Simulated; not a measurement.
The neptunium ion Np66+, 27 electrons, occupied as [Ar] 3d9 (the NIST ground configuration). Method: Dirac Kohn-Sham, PBE, spin-unpolarised, spherical densities, point nucleus; open shells are shared between the two j in proportion to 2j + 1; computed with a radial shooting solver on a logarithmic mesh with Libxc functionals.

Unscreened Slater integrals over Kohn-Sham orbitals (eV). Large and small components are both included. Empty in this configuration: 4s1/2.

integral          value
F0(3d5/2,3d5/2)  185.14
F2(3d5/2,3d5/2)  95.567
F4(3d5/2,3d5/2)  61.785
F0(3d5/2,3d3/2)  188.61
F2(3d5/2,3d3/2)  96.571
G2(3d5/2,3d3/2)  93.527
G4(3d5/2,3d3/2)  60.419
F0(3d5/2,3p3/2)  171.72
F2(3d5/2,3p3/2)  81.836
G1(3d5/2,3p3/2)  85.562
G3(3d5/2,3p3/2)  57.587
F0(3d5/2,3p1/2)  183.48
G3(3d5/2,3p1/2)  66.047
F0(3d5/2,4s1/2)  109.77
G2(3d5/2,4s1/2)  11.010
F0(3d3/2,3d3/2)  192.37
F2(3d3/2,3d3/2)  97.919
F0(3d3/2,3p3/2)  174.45
F2(3d3/2,3p3/2)  81.366
G1(3d3/2,3p3/2)  82.872
G3(3d3/2,3p3/2)  55.743
F0(3d3/2,3p1/2)  186.91
G1(3d3/2,3p1/2)  102.92
F0(3d3/2,4s1/2)  110.63
G2(3d3/2,4s1/2)  10.794
F0(3p3/2,3p3/2)  164.10
F2(3p3/2,3p3/2)  81.183
F0(3p3/2,3p1/2)  173.54
G2(3p3/2,3p1/2)  79.983
F0(3p3/2,4s1/2)  107.47
G1(3p3/2,4s1/2)  11.595
F0(3p1/2,3p1/2)  185.73
F0(3p1/2,4s1/2)  110.32
G1(3p1/2,4s1/2)  11.585
F0(4s1/2,4s1/2)  88.353

The run behind this needed 0.09 s of wall time on one thread (processor not recorded).
